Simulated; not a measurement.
FH₄OSbSi, SMILES `[OH][Sb]([F])[SiH3]`. Charge 0, multiplicity 1. Sb: def2 effective core potential.

```xyz
8

O     1.775    1.193    0.676
Sb    0.346    0.237    1.595
F     1.097   -1.530    1.422
Si   -1.092   -0.145   -0.554
H     1.925    0.886   -0.223
H    -1.892    1.071   -0.861
H    -0.152   -0.408   -1.678
H    -2.007   -1.303   -0.377
```

Q: What are the harmonic wavenumbers in cm⁻¹ at PBE0-D4/def2-TZVP (finite differences of forces, unscaled)? (An estimate is asked.)

A: The calculation gave: 95, 112, 136, 200, 294, 339, 455, 463, 594, 631, 844, 886, 927, 934, 2204, 2223, 2234, 3863.

Q: Is this a minimum?

A: Yes, all 18 modes are real.

Q: Give the ideal-gas thermochemistry at 298.15 K and 1 bar (rigid rotor, harmonic oscillator; point group C1, symmetry number 1).

A: Zero-point energy 104.3 kJ/mol; H(298) − E = 126.1 kJ/mol; entropy 361.9 J/(mol·K), of which translation 174.2, rotation 114.7, vibration 72.9; G(298) − E = 18.2 kJ/mol. Modes under 100 cm⁻¹ are hindered rotations or soft bends, so the harmonic entropy is rough.

Wall-clock times of runs on this molecule (8 atoms): PBE0-D4/def2-TZVP relaxation, 37 s; PBE0-D4/def2-TZVP vibrational analysis, 1.7 min. They ran on 4 threads of Intel Xeon Platinum 8375C. The hosts were shared, and the program was a development build.
